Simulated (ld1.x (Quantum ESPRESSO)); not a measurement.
platinum (Pt): TM pseudisation with PBE, scalar-relativistic reference atom.

The input file (ld1.x (Quantum ESPRESSO) 7.5):

```
&input
   title='Pt', zed=78., rel=1, dft='PBE', iswitch=3,
   config='[Xe] 4f14 5d9 6s0.5 6p0',
   nld=4, rlderiv=1.95, eminld=-10.0, emaxld=5.0, deld=0.04
 /
 &inputp
   pseudotype=2, tm=.true., lloc=2,
   nlcc=.true., new_core_ps=.true., rcore=0.35,
   file_pseudopw='Pt.UPF', file_wfcaegen='ae.wfc', file_wfcncgen='nc.wfc', file_beta='beta', file_chi='chi'
 /
4
5S  1  0   2.00   0.00  1.05  1.05  0.0
5P  2  1   6.00   0.00  1.20  1.20  0.0
4F  4  3  14.00   0.00  0.45  0.45  0.0
5D  3  2   9.00   0.00  1.80  1.80  0.0
 &test
   configts(1)='4f14 5s2 5p6 5d9 6s0.5 6p0'
 /
```

Command:

```bash
ld1.x < Pt.in > Pt.out
```

Resulting log (shortened: banner, matrices, multipoles, cross overlaps and the repeated all-electron block are left out):

```
[... start of the log left out ...]
      Generating local pot.: lloc=2, matching radius rcloc =   1.8000

      Computing core charge for nlcc:

       r > 0.35 : true rho core
      Core charge pseudized with two Bessel functions
      Integrated core pseudo-charge :  22.39

      Wfc   5S  rcut= 1.044  Using Troullier-Martins method

      Wfc   5P  rcut= 1.213  Using Troullier-Martins method

      Wfc   4F  rcut= 0.446  Using Troullier-Martins method

       Warning: n=2, l=0 expected 1 nodes, found 2
       Setting wfc to zero for this iteration
       (This warning will only be printed once per wavefunction)

     ------------------- End of pseudopotential generation -------------------

     Computing logarithmic derivative in   1.93878

       Warning: n=4, l=3 expected 0 nodes, found 1
       Setting wfc to zero for this iteration
       (This warning will only be printed once per wavefunction)

       Warning: n=1, l=0 expected 0 nodes, found 1
       Setting wfc to zero for this iteration
       (This warning will only be printed once per wavefunction)

 %%%%%%%%%%%%%%%%%%%%%%%%%%%%%%%%%%%%%%%%%%%%%%%%%%%%%%%%%%%%%%%%%%%%%%%%%%%%%%
     Error in routine run_pseudo (1):
     Errors in PS-KS equation
 %%%%%%%%%%%%%%%%%%%%%%%%%%%%%%%%%%%%%%%%%%%%%%%%%%%%%%%%%%%%%%%%%%%%%%%%%%%%%%

     stopping ...
```

The run stopped because the pseudo-atom solver did not find the valence states with the expected number of nodes, which is the usual sign of a ghost state.

The run took about 0.73 s on one core of a shared server CPU.
